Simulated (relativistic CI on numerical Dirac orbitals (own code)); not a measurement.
What each ingredient does to the levels of Sg XXXI

Base calculation: Dirac-Coulomb-Breit CI, KLI orbitals optimised for each configuration, QED by a radiative potential, unscaled Slater integrals.

CI space (outside the closed core [Kr] 4d10): 4f14.5s2.5p6.5d8, 4f14.5s2.5p6.5d7.5f, 4f14.5s2.5p5.5d9, 4f14.5s2.5p6.5d7.6s, 4f14.5s2.5p6.5d7.5g, 4f14.5s2.5p5.5d8.5f, 4f14.5s.5p6.5d9, 4f14.5s2.5p6.5d7.6p, 4f14.5s2.5p6.5d6.5f.6s, 4f14.5s2.5p5.5d8.5g, 4f14.5s.5p6.5d8.5f, 4f14.5s2.5p6.5d6.6s.6p, 4f14.5s2.5p6.5d7.6d, 4f14.5s2.5p5.5d8.6s, 4f14.5s2.5p6.5d7.6f, 4f14.5s2.5p6.5d7.7p, 4f14.5s2.5p5.5d8.6d, 4f13.5s2.5p6.5d9, 4f14.5p6.5d9.5f, 4f14.5s2.5p6.5d6.6s2, 4f14.5s2.5p6.5d5.5f.6s2, 4f14.5s2.5p6.5d5.5g.6s2, 4f14.5s2.5p5.5d6.5f.6s2, 4f14.5p6.5d10, 4f14.5p5.5d10.5f, 4f14.5p6.5d9.6s, 4f14.5p5.5d10.6s, 4f14.5p5.5d9.5f.6s. Double excitations out of closed p, d and f shells are left out; levels of such configurations are missing from the list, as are those of other unlisted configurations, and high levels can miss mixing partners. These lack a partner that the ground configuration has and come out too high: 4f14.5s2.5p5.5d8.5g, 4f14.5s2.5p5.5d8.6d.

The lowest level and the first level of each name with at least 55 % of one term (blank where a level has no safe partner in the second run):

```
                    Level  Base (cm⁻¹)  Shift (cm⁻¹)
    4f14.5s2.5p6.5d8 3F_4            0             0
    4f14.5s2.5p6.5d8 3F_3       205957          -406
    4f14.5s2.5p6.5d8 3P_1       237278          -405
    4f14.5s2.5p6.5d8 1G_4       241063          -402
    4f14.5s2.5p6.5d8 3F_2       430185          -811
   4f14.5s2.5p5.5d9 3F°_4      1391661         +1830
4f14.5s2.5p6.5d7.5f 3P°_0      1463689          +376
4f14.5s2.5p6.5d7.5f 5I°_8      1468930          +207
 4f14.5s2.5p6.5d7.6s 5F_5      1616314         -5321
```

At this charge energies of transitions that change n are usually good to better than 1 %, and those within a shell (Δn = 0) to a few per cent. Terms inside the open d or f shell come out 10 to 20 % too wide with unscaled integrals.

**Question.** One thing was changed in a second run, which moved the levels as shown. Which?
A. configuration mixing switched off
B. QED terms removed
C. Breit term removed
D. only the first 3 configurations

**Answer.** B. QED terms removed. QED shifts follow the density of s (and p1/2) electrons at the nucleus, so configurations move by their count of such electrons; where none moves, the smaller shifts of p3/2 electrons and of j = l + 1/2 against j = l − 1/2 set the pattern.

LS names give the leading component of a level, which can be under half, so a name can repeat, a term be missing and a line seem to break the LS rules.

Of two timed runs behind this, the shorter needed 6 s of wall time and the longer 7.8 s, on one thread of Intel Xeon 6975P-C (Granite Rapids). The hosts were shared, so the times are rough.
